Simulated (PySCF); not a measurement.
These compounds are isomers of formula C₅H₅FO₃.

A. SMILES O(C=C)/C(F)=C\OC=O
B. `O=C1OC=C1COCF`
C. SMILES CO[C@H]1C=C(F)OC1=O

Spectrum 1. 13C{1H} NMR (computed): δ 175.5 (C), 171.7 (C), 84.6 (CH), 83.0 (CH), 58.8 (CH3).

Spectrum 2. 13C{1H} NMR (computed): δ 180.4 (CH), 170.1 (C), 124.3 (C), 108.8 (CH2), 62.8 (CH2).

Spectrum 3. 13C{1H} NMR (computed): δ 162.3 (C), 160.6 (CH), 148.0 (CH), 106.1 (CH), 101.6 (CH2).

[PySCF 2.14.0 with density-fitted response routines: GFN2-xTB geometry; NMR shieldings at PBE0/pcSseg-1/GIAO; equivalent nuclei averaged; one computed conformer; isolated molecule; non-relativistic]

Chemical shifts δ = σref − σ; 13C (186.93 ppm) vs TMS, all at this level. Splittings of carbon signals by F and P are missing where no couplings were computed. Shifts are as computed. Against solution values, carbons near 30 ppm lie about +3 ppm off and those near 130 ppm about +5 ppm. Of 1211 compounds with measured shifts, 218 miss one by over three times the rms of a fit or turn the order of signals round; such compounds aren't used in these exercises.

Question: Which spectrum belongs to which compound?

Answer: 1–C, 2–B, 3–A.

- Spectrum 1 (C): 5 13C signals; δC 175.5 is an ester carbonyl carbon; δC 171.7 is an alkene carbon bearing oxygen.
- Spectrum 2 (B): 5 13C signals; δC 180.4 is an alkene carbon bearing oxygen; δC 170.1 is an ester carbonyl carbon.
- Spectrum 3 (A): 5 13C signals; δC 162.3 is an alkene carbon bearing oxygen; δC 160.6 is an ester carbonyl carbon.

Cost: 3 timed runs behind this (PBE0/pcSseg-1 NMR shielding; inputs of 14 atoms) took 23 to 57 s of wall time each, on one thread of AMD EPYC (where recorded). Some hosts were shared with other jobs, which can slow a run.
